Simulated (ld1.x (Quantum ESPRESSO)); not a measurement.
## BP86 RRKJ dataset for titanium (Ti), fully relativistic all-electron reference.

- Element: titanium
- Generator: ld1.x (Quantum ESPRESSO) 7.5
- Type: norm-conserving RRKJ (Kleinman–Bylander form)
- Functional: BP86
- Relativity: fully relativistic
- Frozen core: [Ne] 3s2
- Valence charge: 10
- Reference configuration: 3p6 3d2 4s2 4p0
- Partial waves: 3p (bound): rc 1.15 bohr; 3d (bound): rc 2.00 bohr; 4s (bound): rc 2.55 bohr
- Local potential: the s channel
- Core correction: a·sin(br)/r model core, default radius (core density twice the valence density)

Open shells are filled in proportion to 2j + 1 (rel_dist='average').

(1) Is a potential produced?

## Answers

(1) No. ld1.x (Quantum ESPRESSO) 7.5 stopped with "compute_chi: n is too large": near the origin the numerical χ = (ε − T − V_loc)φ did not join its small-r series within 0.05 bohr.

Run time: a run of the calculation behind this lasted 0.69 s of wall time on one thread (processor not recorded).
